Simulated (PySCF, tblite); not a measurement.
Isomers of C4H8O3Si, one GFN2-xTB conformer each. Single-point energies are computed at PBE0/pcSseg-1 (PySCF, gas phase, no added dispersion term), electronic only.

| SMILES | GFN2-xTB relative energy (kcal/mol) |
| --- | --- |
| C=C[SiH2]OCC(=O)O | 59.8 |
| CC(=O)O[SiH2]C(C)=O | 43.3 |
| C[Si@H]1OCCC(=O)O1 | 0.0 |
| COC[Si@]1(O)C=CO1 | 69.7 |
| O=COC[SiH]1COC1 | 97.1 |
| COC[Si@H]1COC1=O | 104.2 |
| COC(=O)[C@H]1OC[SiH2]1 | 88.7 |
| C=C(OC)C(=O)O[SiH3] | 45.4 |

Conformers: `[CH2:1]=[CH:2][SiH2:3][O:4][CH2:5][C:6](=[O:7])[OH:8]` with C1–C2–Si3–O4 -168°, C2–Si3–O4–C5 -65°, Si3–O4–C5–C6 -6°, O4–C5–C6–O7 2°, C5–C6–O8–H 180°; `[CH3:1][C:2](=[O:3])[O:4][SiH2:5][C:6]([CH3:7])=[O:8]` with C1–C2–O4–Si5 -176°, C2–O4–Si5–C6 50°, O4–Si5–C6–C7 -114°; `[CH3:1][Si@H:2]1[O:3][CH2:4][CH2:5][C:6](=[O:7])[O:8]1` with C1–Si2–O3–C4 136°, Si2–O3–C4–C5 -46°, O3–C4–C5–C6 61°, C4–C5–C6–O7 134°; `[CH3:1][O:2][CH2:3][Si@:4]1([OH:5])[CH:6]=[CH:7][O:8]1` with C1–O2–C3–Si4 -67°, O2–C3–Si4–O5 76°, C3–Si4–O5–H 157°; `[O:1]=[CH:2][O:3][CH2:4][SiH:5]1[CH2:6][O:7][CH2:8]1` with O1–C2–O3–C4 -1°, C2–O3–C4–Si5 8°, O3–C4–Si5–C6 -171°; `[CH3:1][O:2][CH2:3][Si@H:4]1[CH2:5][O:6][C:7]1=[O:8]` with C1–O2–C3–Si4 71°, O2–C3–Si4–C5 -176°; `[CH3:1][O:2][C:3](=[O:4])[C@H:5]1[O:6][CH2:7][SiH2:8]1` with C1–O2–C3–O4 -3°, O2–C3–C5–O6 -32°; `[CH2:1]=[C:2]([O:3][CH3:4])[C:5](=[O:6])[O:7][SiH3:8]` with C1–C2–O3–C4 0°, C1–C2–C5–O6 0°, C2–C5–O7–Si8 180°.

What does PBE0/pcSseg-1 give for the same structures?

| SMILES | PBE0/pcSseg-1 E (Eh) | PBE0/pcSseg-1 (kcal/mol) | GFN2-xTB (kcal/mol) | point group |
| --- | --- | --- | --- | --- |
| C[Si@H]1OCCC(=O)O1 | -671.90798 | 0.0 | 0.0 | C1 |
| CC(=O)O[SiH2]C(C)=O | -671.84880 | 37.1 | 43.3 | C1 |
| C=C[SiH2]OCC(=O)O | -671.82030 | 55.0 | 59.8 | C1 |
| COC[Si@]1(O)C=CO1 | -671.81768 | 56.7 | 69.7 | C1 |
| C=C(OC)C(=O)O[SiH3] | -671.80883 | 62.2 | 45.4 | Cs |
| COC(=O)[C@H]1OC[SiH2]1 | -671.76469 | 89.9 | 88.7 | C1 |
| O=COC[SiH]1COC1 | -671.76238 | 91.4 | 97.1 | C1 |
| COC[Si@H]1COC1=O | -671.76126 | 92.1 | 104.2 | C1 |

Both levels put the same isomer lowest; measured from each level's own lowest isomer, the values differ by up to 16.8 kcal/mol (C=C(OC)C(=O)O[SiH3]: 45.4 against 62.2). As drawn, the lowest has an Si–O bond, which the highest lacks; the highest has a four-membered ring, which the lowest lacks. Neighbours under 2.5 kcal/mol apart (C=C[SiH2]OCC(=O)O and COC[Si@]1(O)C=CO1; COC(=O)[C@H]1OC[SiH2]1 and O=COC[SiH]1COC1; O=COC[SiH]1COC1 and COC[Si@H]1COC1=O) can change places with a better method, another conformer or zero-point energy.

Which frontier levels, dipoles and rotational constants go with these structures?

```
                SMILES  HOMO (eV, PBE0/pcSseg-1)  LUMO (eV)  dipole (D)      A, B, C (MHz)
    C[Si@H]1OCCC(=O)O1                     -7.88       0.08        3.45   2842, 1496, 1120
   CC(=O)O[SiH2]C(C)=O                     -6.86      -1.32        2.22   2801, 1143, 1035
     C=C[SiH2]OCC(=O)O                     -7.57      -0.27        2.95  3086, 1070, 878.4
     COC[Si@]1(O)C=CO1                     -6.74      -0.07        1.48   3433, 1140, 1037
   C=C(OC)C(=O)O[SiH3]                     -7.13      -1.14        2.38  3520, 1004, 792.3
COC(=O)[C@H]1OC[SiH2]1                     -7.27      -0.56        2.99   2978, 1224, 1132
       O=COC[SiH]1COC1                     -6.67      -0.69        4.31  3904, 1147, 995.7
      COC[Si@H]1COC1=O                     -7.28      -0.63        3.76  2933, 1123, 875.8
```

What happens when harmonic zero-point energies from GFN2-xTB frequencies are added?

| SMILES | ZPE (kcal/mol) | electronic (kcal/mol) | with ZPE (kcal/mol) |
| --- | --- | --- | --- |
| C[Si@H]1OCCC(=O)O1 | 74.4 | 0.0 | 0.0 |
| CC(=O)O[SiH2]C(C)=O | 70.6 | 37.1 | 33.3 |
| C=C[SiH2]OCC(=O)O | 70.7 | 55.0 | 51.3 |
| COC[Si@]1(O)C=CO1 | 73.6 | 56.7 | 55.9 |
| C=C(OC)C(=O)O[SiH3] | 69.5 | 62.2 | 57.4 |
| COC(=O)[C@H]1OC[SiH2]1 | 71.1 | 89.9 | 86.6 |
| O=COC[SiH]1COC1 | 73.0 | 91.4 | 90.0 |
| COC[Si@H]1COC1=O | 72.6 | 92.1 | 90.3 |

The zero-point energies span 4.9 kcal/mol. The order is unchanged.

Wall times with 16 atoms in the input: PBE0/pcSseg-1 NMR shielding in PySCF (8 runs), 34 to 81 s each. They ran on one thread of various Arm Neoverse and Intel Xeon processors. The times give a sense of scale. The hosts were shared with other jobs.
